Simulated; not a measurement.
Sm, 62 electrons, occupied as [Xe] 4f6 6s2 (the NIST ground configuration).

Method: Dirac Kohn-Sham, HCTH/407, spin-unpolarised, spherical densities, finite nucleus; open shells fill j = l - 1/2 first; Fermi nuclear charge, rms radius 5.0819 fm; computed with a radial shooting solver on a logarithmic mesh with Libxc functionals.

Energy parts (eV):
total: -284091.02
kinetic: 307955.62
electron-nucleus: -696036.03
Hartree: 110600.07
exchange-correlation: -6610.68

Orbitals (lengths in bohr, moments of r in powers of bohr; <r^-3> diverges for s and p1/2; r(90%) holds 90 % of the orbital's charge):
1s1/2: occ. 2; eigenvalue (eV) -46613.71; r(90%) 0.0411; <1/r> 68.77; <r^4> 1.319e-06
2s1/2: occ. 2; eigenvalue (eV) -7621.816; r(90%) 0.150; <1/r> 16.35; <r^4> 0.0002114
2p1/2: occ. 2; eigenvalue (eV) -7228.022; r(90%) 0.133; <1/r> 16.34; <r^4> 0.0001314
2p3/2: occ. 4; eigenvalue (eV) -6625.210; r(90%) 0.142; <1/r> 14.56; <r^4> 0.0001694; <r^-3> 8890
3s1/2: occ. 2; eigenvalue (eV) -1670.983; r(90%) 0.374; <1/r> 5.947; <r^4> 0.008319
3p1/2: occ. 2; eigenvalue (eV) -1501.012; r(90%) 0.367; <1/r> 5.864; <r^4> 0.007607
3p3/2: occ. 4; eigenvalue (eV) -1378.765; r(90%) 0.384; <1/r> 5.416; <r^4> 0.009207; <r^-3> 1859
3d3/2: occ. 4; eigenvalue (eV) -1083.393; r(90%) 0.357; <1/r> 5.293; <r^4> 0.006760; <r^-3> 310.6
3d5/2: occ. 6; eigenvalue (eV) -1056.774; r(90%) 0.362; <1/r> 5.180; <r^4> 0.007172; <r^-3> 278.3
4s1/2: occ. 2; eigenvalue (eV) -332.2635; r(90%) 0.832; <1/r> 2.478; <r^4> 0.2084
4p1/2: occ. 2; eigenvalue (eV) -266.9426; r(90%) 0.863; <1/r> 2.373; <r^4> 0.2395
4p3/2: occ. 4; eigenvalue (eV) -240.0756; r(90%) 0.904; <1/r> 2.222; <r^4> 0.2896; <r^-3> 409.4
4d3/2: occ. 4; eigenvalue (eV) -132.3646; r(90%) 0.998; <1/r> 2.003; <r^4> 0.4272; <r^-3> 57.52
4d5/2: occ. 6; eigenvalue (eV) -127.5521; r(90%) 1.01; <1/r> 1.966; <r^4> 0.4546; <r^-3> 50.87
5s1/2: occ. 2; eigenvalue (eV) -43.4982; r(90%) 2.03; <1/r> 0.9443; <r^4> 7.428
5p1/2: occ. 2; eigenvalue (eV) -25.9860; r(90%) 2.33; <1/r> 0.8282; <r^4> 12.94
5p3/2: occ. 4; eigenvalue (eV) -22.4317; r(90%) 2.48; <1/r> 0.7742; <r^4> 16.54; <r^-3> 53.31
6s1/2: occ. 2; eigenvalue (eV) -3.5545; r(90%) 6.64; <1/r> 0.2852; <r^4> 806.6
4f5/2: occ. 6; eigenvalue (eV) -3.2693; r(90%) 1.74; <1/r> 1.377; <r^4> 7.344; <r^-3> 6.374
4f7/2: occ. 0; eigenvalue (eV) -2.7188; r(90%) 1.79; <1/r> 1.357; <r^4> 8.717; <r^-3> 6.130
5d3/2: occ. 0; eigenvalue (eV) -1.8356; r(90%) 5.62; <1/r> 0.4179; <r^4> 463.8; <r^-3> 2.291
5d5/2: occ. 0; eigenvalue (eV) -1.6536; r(90%) 5.93; <1/r> 0.4005; <r^4> 559.7; <r^-3> 1.904
6p1/2: occ. 0; eigenvalue (eV) -1.4408; r(90%) 9.07; <1/r> 0.2034; <r^4> 2816
6p3/2: occ. 0; eigenvalue (eV) -1.2839; r(90%) 9.44; <1/r> 0.1919; <r^4> 3369; <r^-3> 2.360

The highest occupied level is 4f5/2 at -3.269 eV. For comparison, the ionisation energy in NIST's Atomic Spectra Database is 5.644 eV (measured). In exact Kohn-Sham theory the highest level is minus the ionisation energy, but local and semilocal functionals leave it too shallow, through self-interaction and a potential that decays too fast; potentials with the right tail come closer. The electron density at the nucleus is 5.325e+05 e/bohr^3.

Beside tabulated values, note that spin-unpolarised runs miss the spin-polarisation part of the exchange energy of open shells.

Run time: the run behind this took 0.21 s on one thread (processor not recorded).
